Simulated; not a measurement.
The same substitution along the group B, Al, Ga, In.

Isolated molecules relaxed with PBE0-D4/def2-TZVP; ΔE leaves out vibrations. CBS: MP2 limit from def2 TZ/QZ plus the TZ coupled-cluster correction, frozen cores. This one scheme is used for every species. Functionals use def2-TZVPP. B3LYP here is the variant with VWN-RPA as its local correlation; programs differ in this. Elements past krypton have def2 core potentials. For Ga, Ge, In outer-core shells are correlated without core-valence functions, which leaves a few kJ/mol of doubt a bond. Scalar relativity is left out up to krypton. One conformer a species, not always the lowest.

```tsv
reaction	MP2/CBS(def2) (kJ/mol)	B3LYP-D4 (kJ/mol)	CCSD(T)/CBS(def2) (kJ/mol)
`COB(Cl)Cl` + `[OH][GeH]([OH])[F]` → `C[O][GeH]([OH])[F]` + `OB(Cl)Cl`	7	6	6
`C[O][Al]([Cl])[Cl]` + `[OH][GeH]([OH])[F]` → `C[O][GeH]([OH])[F]` + `[OH][Al]([Cl])[Cl]`	-3	-1	-3
`C[O][Ga]([Cl])[Cl]` + `[OH][GeH]([OH])[F]` → `C[O][GeH]([OH])[F]` + `[OH][Ga]([Cl])[Cl]`	-3	-2	-3
`C[O][In]([Cl])[Cl]` + `[OH][GeH]([OH])[F]` → `C[O][GeH]([OH])[F]` + `[OH][In]([Cl])[Cl]`	-5	-5	-5
```

Largest T1 diagnostic: 0.015, for `C[O][In]([Cl])[Cl]`.

Wall times of runs on species here (5 to 10 atoms): PBE0-D4/def2-TZVPP single point (10 runs), 1.8 to 6 s each; PBE0-D4/def2-TZVP vibrational analysis (9 runs), 37 s to 2.8 min each. They ran on 2 to 4 threads of various AMD EPYC, Arm Neoverse and Intel Xeon processors (where recorded). Some hosts were shared with other jobs. The program was a development build.
